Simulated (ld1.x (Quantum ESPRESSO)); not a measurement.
# Au (Z = 79): TM pseudisation with PW91, scalar-relativistic reference atom.

The input file (ld1.x (Quantum ESPRESSO) 7.5):

```
&input
   title='Au', zed=79., rel=1, dft='PW91', iswitch=3,
   config='[Xe] 4f14 5d10 6s0.5 6p0.5',
   nld=4, rlderiv=3.50, eminld=-8.0, emaxld=5.0, deld=0.04
 /
 &inputp
   pseudotype=2, tm=.true., lloc=0,
   nlcc=.true.,
   file_pseudopw='Au.UPF', file_wfcaegen='ae.wfc', file_wfcncgen='nc.wfc', file_beta='beta', file_chi='chi'
 /
4
6P  2  1   0.50   0.00  3.20  3.20  0.0
5D  3  2  10.00   0.00  1.70  1.70  0.0
4F  4  3  14.00   0.00  0.75  0.75  0.0
6S  1  0   0.50   0.00  2.50  2.50  0.0
 &test
   configts(1)='4f14 5d10 6s0.5 6p0.5'
 /
```

Command:

```bash
ld1.x < Au.in > Au.out
```

Resulting log (shortened: banner, matrices, multipoles, cross overlaps and the repeated all-electron block are left out):

```
Program LD1 v.7.5
     --------------------------- All-electron run ----------------------------

     Au
     scalar relativistic calculation

     atomic number is 79.00
     dft =PW91   lsd =0 sic =0 latt =0  beta=0.20 tr2=1.0E-14
     Exchange-correlation= PW91
                           (   1   4   2   2   0   0   0)
     mesh =1279 r(mesh) = 100.03820 a.u. xmin = -7.00 dx = 0.01250
     1 Ry =  13.60569312 eV, c = 137.03599908

     n l     nl                  e(Ry)          e(Ha)          e(eV)
     1 0     1S 1( 2.00)     -5938.4161     -2969.2081    -80796.2674
     2 0     2S 1( 2.00)     -1047.8267      -523.9134    -14256.4089
     2 1     2P 1( 6.00)      -905.7464      -452.8732    -12323.3077
     3 0     3S 1( 2.00)      -247.3775      -123.6888     -3365.7428
     3 1     3P 1( 6.00)      -206.1767      -103.0884     -2805.1769
     4 0     4S 1( 2.00)       -53.7576       -26.8788      -731.4099
     4 1     4P 1( 6.00)       -40.2504       -20.1252      -547.6340
     3 2     3D 1(10.00)      -162.2000       -81.1000     -2206.8439
     5 0     5S 1( 2.00)        -8.0595        -4.0298      -109.6552
     5 1     5P 1( 6.00)        -4.4869        -2.2435       -61.0474
     4 2     4D 1(10.00)       -24.0449       -12.0224      -327.1474
     4 3     4F 1(14.00)        -6.0557        -3.0278       -82.3919
     5 2     5D 1(10.00)        -0.5940        -0.2970        -8.0816
     6 0     6S 1( 0.50)        -0.4923        -0.2461        -6.6979
     6 1     6P 1( 0.50)        -0.1014        -0.0507        -1.3791

     final scf error:  8.9E-15 reached in  31 iterations

     Etot =  -38027.160426 Ry,  -19013.580213 Ha, -517385.875097 eV

     Ekin =   42559.380170 Ry,   21279.690085 Ha,  579049.866100 eV
     Encl =  -94625.235134 Ry,  -47312.617567 Ha,-1287441.910928 eV
     Eh   =   14766.778589 Ry,    7383.389294 Ha,  200912.257893 eV
     Exc  =    -728.084051 Ry,    -364.042025 Ha,   -9906.088163 eV

     normalization and overlap integrals

     s(1S/1S) =  1.000000  <r> =   0.0169  <r2> =    0.0004  r(max) =   0.0104
     s(2S/2S) =  1.000000  <r> =   0.0711  <r2> =    0.0060  r(max) =   0.0604
     s(2P/2P) =  1.000000  <r> =   0.0642  <r2> =    0.0050  r(max) =   0.0501
     s(3S/3S) =  1.000000  <r> =   0.1838  <r2> =    0.0386  r(max) =   0.1704
     s(3P/3P) =  1.000000  <r> =   0.1851  <r2> =    0.0397  r(max) =   0.1683
     s(4S/4S) =  1.000000  <r> =   0.4070  <r2> =    0.1869  r(max) =   0.3841
     s(4P/4P) =  1.000000  <r> =   0.4335  <r2> =    0.2136  r(max) =   0.4038
     s(3D/3D) =  1.000000  <r> =   0.1677  <r2> =    0.0329  r(max) =   0.1378
     s(5S/5S) =  1.000000  <r> =   0.9268  <r2> =    0.9641  r(max) =   0.8441
     s(5P/5P) =  1.000000  <r> =   1.0729  <r2> =    1.3034  r(max) =   0.9565
     s(4D/4D) =  1.000000  <r> =   0.4584  <r2> =    0.2428  r(max) =   0.4088
     s(4F/4F) =  1.000000  <r> =   0.4986  <r2> =    0.3015  r(max) =   0.3746
     s(5D/5D) =  1.000000  <r> =   1.6056  <r2> =    3.1137  r(max) =   1.2129
     s(6S/6S) =  1.000000  <r> =   2.8036  <r2> =    9.0573  r(max) =   2.2946
     s(6P/6P) =  1.000000  <r> =   4.8877  <r2> =   29.1471  r(max) =   3.4662

     ------------------------ End of All-electron run ------------------------

     --------------------- Generating NC pseudopotential ---------------------

      Generating local pot.: lloc=0, matching radius rcloc =   2.5000

      Computing core charge for nlcc:

       r > 0.28 : true rho core
       r < 0.28 : rho core = a sin(br)/r    a= 198.86  b=   7.17

      Integrated core pseudo-charge :  31.88

      Wfc   6P  rcut= 3.176  Using Troullier-Martins method

      Wfc   5D  rcut= 1.700  Using Troullier-Martins method

      Wfc   4F  rcut= 0.745  Using Troullier-Martins method

     ------------------- End of pseudopotential generation -------------------

     Computing logarithmic derivative in   3.48798

       Warning: n=4, l=3 expected 0 nodes, found 1
       Setting wfc to zero for this iteration
       (This warning will only be printed once per wavefunction)

     Computing logarithmic derivative in   3.48798
     Computing the partial wave expansion
       no projector for channel:   0
     R is outside the sphere for l=    1 j= 0.00
     R is outside the sphere for l=    2 j= 0.00
     R is outside the sphere for l=    3 j= 0.00

     ---------------------- Testing the pseudopotential ----------------------

     Au
     scalar relativistic calculation

     atomic number is 79.00   valence charge is 25.00
     dft =PW91   lsd =0 sic =0 latt =0  beta=0.20 tr2=1.0E-14
     mesh =1279 r(mesh) = 100.03820 xmin = -7.00 dx = 0.01250

     n l     nl             e AE (Ry)        e PS (Ry)    De AE-PS (Ry)
     4 3     4F   1(14.00)       -6.05570       -6.05576        0.00006
     3 2     5D   1(10.00)       -0.59399       -0.59399        0.00000
     1 0     6S   1( 0.50)       -0.49229       -0.49229        0.00000
     2 1     6P   1( 0.50)       -0.10136       -0.10136       -0.00000

     eps = 7.9E-15  iter = 14

     Etot =  -38027.160426 Ry,  -19013.580213 Ha, -517385.875097 eV
     Etotps =  -837.922408 Ry,    -418.961204 Ha,  -11400.515138 eV

     Ekin =    1207.923276 Ry,     603.961638 Ha,   16434.633413 eV
     Encl =   -1102.724488 Ry,    -551.362244 Ha,  -15003.330983 eV
     Ehrt =     624.751826 Ry,     312.375913 Ha,    8500.181623 eV
     Ecxc =    -223.585291 Ry,    -111.792645 Ha,   -3042.032850 eV
     (Ecc =    -129.842376 Ry,     -64.921188 Ha,   -1766.595527 eV)
     Epseu=   -1344.287731 Ry,    -672.143866 Ha,  -18289.966341 eV

     ---------------------- End of pseudopotential test ----------------------
```

Generation and configuration tests took about 2.4 s on one core of a shared server CPU.

Transferability test of the new file with ld1.x, input:

```
&input
   title='Au', zed=79., rel=1, dft='PW91', iswitch=2,
   config='[Xe] 4f14 5d10 6s0.5 6p0.5'
 /
 &test
   file_pseudo='Au.UPF', nconf=8,
   configts(1)='4f14 5d10 6s0.5 6p0.5',
   configts(2)='4f14 5d10 6s1 6p0',
   configts(3)='4f14 5d10 6s0 6p0',
   configts(4)='4f14 5d9 6s0 6p0',
   configts(5)='4f14 5d7 6s0 6p0',
   configts(6)='4f14 5d8 6s0 6p0',
   configts(7)='4f14 5d10 6s0.5 6p0',
   configts(8)='4f14 5d10 6s0 6p1'
 /
```

```bash
ld1.x < Au.test.in > Au.test.out
```

Pseudopotential blocks of its output, shortened (energy terms left out; the distinct warnings before each block abridged to one line each):

```
     Warning: n=4, l=3 expected 0 nodes, found 1
     ---------------------- Testing the pseudopotential ----------------------

     n l     nl             e AE (Ry)        e PS (Ry)    De AE-PS (Ry)
     4 3     4F   1(14.00)       -6.05570       -6.05576        0.00006
     3 2     5D   1(10.00)       -0.59399       -0.59399        0.00000
     1 0     6S   1( 0.50)       -0.49229       -0.49229        0.00000
     2 1     6P   1( 0.50)       -0.10136       -0.10136       -0.00000

     eps = 9.5E-15  iter = 18

     Etot =  -38027.160426 Ry,  -19013.580213 Ha, -517385.875096 eV
     Etotps =  -837.922408 Ry,    -418.961204 Ha,  -11400.515140 eV

     ---------------------- End of pseudopotential test ----------------------

          ---------------------- Testing the pseudopotential ----------------------

     n l     nl             e AE (Ry)        e PS (Ry)    De AE-PS (Ry)
     4 3     4F   1(14.00)       -5.97075       -5.97581        0.00506  !
     3 2     5D   1(10.00)       -0.50995       -0.51004        0.00009
     1 0     6S   1( 1.00)       -0.42885       -0.42848       -0.00036
     2 1     6P   1( 0.00)       -0.06210       -0.06201       -0.00009

     eps = 7.9E-15  iter = 14

     Etot =  -38027.348836 Ry,  -19013.674418 Ha, -517388.438539 eV
     Etotps =  -838.110824 Ry,    -419.055412 Ha,  -11403.078673 eV
     dEtot_ae =      -0.188410 Ry
     dEtot_ps =      -0.188416 Ry,   Delta E=       0.000007 Ry

     ---------------------- End of pseudopotential test ----------------------

          ---------------------- Testing the pseudopotential ----------------------

     n l     nl             e AE (Ry)        e PS (Ry)    De AE-PS (Ry)
     4 3     4F   1(14.00)       -6.59384       -6.57920       -0.01464  !
     3 2     5D   1(10.00)       -1.13217       -1.13115       -0.00101
     1 0     6S   1( 0.00)       -0.97786       -0.97937        0.00151
     2 1     6P   1( 0.00)       -0.50199       -0.50325        0.00126

     eps = 9.2E-15  iter = 10

     Etot =  -38026.651319 Ry,  -19013.325660 Ha, -517378.948346 eV
     Etotps =  -837.412582 Ry,    -418.706291 Ha,  -11393.578607 eV
     dEtot_ae =       0.509107 Ry
     dEtot_ps =       0.509826 Ry,   Delta E=      -0.000719 Ry

     ---------------------- End of pseudopotential test ----------------------

          ---------------------- Testing the pseudopotential ----------------------

     n l     nl             e AE (Ry)        e PS (Ry)    De AE-PS (Ry)
     4 3     4F   1(14.00)       -7.56833       -7.59413        0.02580  !
     3 2     5D   1( 9.00)       -2.01488       -2.02589        0.01101  !
     1 0     6S   1( 0.00)       -1.68045       -1.68369        0.00324
     2 1     6P   1( 0.00)       -1.08418       -1.08601        0.00184

     eps = 8.2E-15  iter = 10

     Etot =  -38025.086812 Ry,  -19012.543406 Ha, -517357.662135 eV
     Etotps =  -835.843670 Ry,    -417.921835 Ha,  -11372.232476 eV
     dEtot_ae =       2.073614 Ry
     dEtot_ps =       2.078737 Ry,   Delta E=      -0.005123 Ry

     ---------------------- End of pseudopotential test ----------------------

          ---------------------- Testing the pseudopotential ----------------------

     n l     nl             e AE (Ry)        e PS (Ry)    De AE-PS (Ry)
     4 3     4F   1(14.00)       -9.86021      -10.02013        0.15991  !
     3 2     5D   1( 7.00)       -4.04750       -4.10891        0.06140  !
     1 0     6S   1( 0.00)       -3.28730       -3.31325        0.02594  !
     2 1     6P   1( 0.00)       -2.47927       -2.50023        0.02096  !

     eps = 3.5E-16  iter = 12

     Etot =  -38019.078073 Ry,  -19009.539037 Ha, -517275.909087 eV
     Etotps =  -829.766044 Ry,    -414.883022 Ha,  -11289.542157 eV
     dEtot_ae =       8.082353 Ry
     dEtot_ps =       8.156364 Ry,   Delta E=      -0.074011 Ry

     ---------------------- End of pseudopotential test ----------------------

          ---------------------- Testing the pseudopotential ----------------------

     n l     nl             e AE (Ry)        e PS (Ry)    De AE-PS (Ry)
     4 3     4F   1(14.00)       -8.66354       -8.74895        0.08542  !
     3 2     5D   1( 8.00)       -2.99215       -3.02455        0.03240  !
     1 0     6S   1( 0.00)       -2.45405       -2.46476        0.01071  !
     2 1     6P   1( 0.00)       -1.74841       -1.75577        0.00736  !

     eps = 4.3E-15  iter = 12

     Etot =  -38022.590938 Ry,  -19011.295469 Ha, -517323.704039 eV
     Etotps =  -833.326256 Ry,    -416.663128 Ha,  -11337.981307 eV
     dEtot_ae =       4.569488 Ry
     dEtot_ps =       4.596152 Ry,   Delta E=      -0.026664 Ry

     ---------------------- End of pseudopotential test ----------------------

          ---------------------- Testing the pseudopotential ----------------------

     n l     nl             e AE (Ry)        e PS (Ry)    De AE-PS (Ry)
     4 3     4F   1(14.00)       -6.27067       -6.26615       -0.00453
     3 2     5D   1(10.00)       -0.81071       -0.81010       -0.00061
     1 0     6S   1( 0.50)       -0.69504       -0.69543        0.00039
     2 1     6P   1( 0.00)       -0.26930       -0.26961        0.00031

     eps = 4.6E-15  iter = 10

     Etot =  -38027.068744 Ry,  -19013.534372 Ha, -517384.627693 eV
     Etotps =  -837.830620 Ry,    -418.915310 Ha,  -11399.266308 eV
     dEtot_ae =       0.091682 Ry
     dEtot_ps =       0.091787 Ry,   Delta E=      -0.000105 Ry

     ---------------------- End of pseudopotential test ----------------------

          ---------------------- Testing the pseudopotential ----------------------

     n l     nl             e AE (Ry)        e PS (Ry)    De AE-PS (Ry)
     4 3     4F   1(14.00)       -6.12898       -6.12484       -0.00414
     3 2     5D   1(10.00)       -0.66547       -0.66548        0.00001
     1 0     6S   1( 0.00)       -0.54445       -0.54471        0.00026
     2 1     6P   1( 1.00)       -0.13463       -0.13466        0.00003

     eps = 1.9E-15  iter = 11

     Etot =  -38026.960050 Ry,  -19013.480025 Ha, -517383.148835 eV
     Etotps =  -837.721911 Ry,    -418.860955 Ha,  -11397.787240 eV
     dEtot_ae =       0.200376 Ry
     dEtot_ps =       0.200497 Ry,   Delta E=      -0.000120 Ry

     ---------------------- End of pseudopotential test ----------------------
```
